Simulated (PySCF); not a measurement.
C7H9O (doublet state).
Z-matrix (Å and degrees, GFN2-xTB geometry), rows numbered from 1:
```
C 
C   1  1.3232
C   2  1.5067  1  133.77
C   3  1.5801  2   88.42  1   175.85
C   4  1.4665  3  118.24  2   121.70
O   5  1.3692  4  121.44  3   -67.31
C   2  1.4623  1  134.18  3   179.00
C   7  1.3242  2  135.01  1     9.01
H   1  1.0768  2  121.44  3  -179.23
H   1  1.0771  2  121.67  3     0.49
H   3  1.0892  2  114.19  1   -68.98
H   3  1.0877  2  115.53  1    59.00
H   4  1.0914  3  111.20  2  -110.26
H   5  1.0736  4  122.99  3    94.38
H   6  0.9665  5  108.41  4   -15.66
H   8  1.0776  7  121.38  2   177.21
H   8  1.0773  7  121.66  2    -3.53
```

The hyperfine couplings belong to this conformer and change with its torsions.

The species is `C=C1C[C@H]([CH]O)C1=C` [radical].

Method: PySCF, UKS B3LYP, pcH-1 on C H O, non-relativistic, mean-field spin-orbit, GIAO. Geometry: GFN2-xTB, one conformer, isolated molecule. A GFN2-xTB geometry isn't a minimum of the functional, and hyperfine couplings can be far from their values at a DFT geometry. Stability of the SCF solution: not tested.

**Question.** Break the g tensor into its mass correction, gauge correction and orbital-Zeeman/spin–orbit terms.

**Answer.** 
```tsv
Δg (ppm)	1	2	3
relativistic mass correction	-199	-199	-199
gauge correction	-4	42	43
orbital Zeeman/spin–orbit	-31	930	2080
total	-234	772	1924
```

So g = 2.00209, 2.00309, 2.00424 and g_iso = 2.00314; the tensor is rhombic: the two nearest values differ by 47 % of g3 − g1. Axes: g3 points within 6° of the O6–H15 bond.

**Question.** At 9.352 GHz, how far is the centre of the isotropic spectrum from where a free electron (g = 2.002319) resonates?

**Answer.** B = hν/(g μB) with μB/h = 13.99624 MHz/mT gives 333.70 mT for the free electron and 333.57 mT at g_iso, 0.14 mT lower.

**Question.** Average each term over the three axes. Which is largest in size?

**Answer.** The orbital-Zeeman/spin–orbit term 993, the mass correction -199 and the gauge correction 27 ppm, for a total of 821 ppm. The orbital-Zeeman/spin–orbit term is the largest in size. The mass correction is the same along every axis, so the anisotropy comes from the other two: their spans along these axes are 46 (gauge) and 2111 ppm (orbital Zeeman/spin–orbit).

**Question.** What are the electron Larmor frequencies g μB B/h along the three axes at 350 mT?

**Answer.** 9.8076, 9.8125, 9.8182 GHz for g1, g2 and g3, a range of 10.6 MHz.

**Question.** In a frozen sample, at which fields do the three g values resonate at 9.5, 34, 94 and 263 GHz (hyperfine left aside), and which band first spreads them over more than twice a line width of 1.0 mT?

**Answer.** 
```csv
band,GHz,B(g3) mT,B(g2) mT,B(g1) mT,spread mT
X,9.5,338.66,338.85,339.02,0.36
Q,34.0,1212.04,1212.74,1213.35,1.31
W,94.0,3350.93,3352.86,3354.55,3.61
J,263.0,9375.49,9380.88,9385.59,10.10
```

The spread grows in proportion to the frequency. W band is the first where it exceeds 2.0 mT.

The Mulliken spin populations are largest on C5 (+0.87), O6 (+0.13) and C3 (+0.08). C5 is the only atom above +0.15. The angles at C5 add up to 357.7°, so it is nearly planar; its axial dipolar tensor and the negative coupling of its proton fit spin in a p orbital normal to that plane.

The HOMO–LUMO gaps are 2.85 eV among the α and 5.17 eV among the β orbitals.

On Arm Neoverse V2, one thread, shared host with 96 logical CPUs at a one-minute load of 78, this took 91 s wall (grids of density and orbitals included) and 0.97 GiB of memory at its peak.
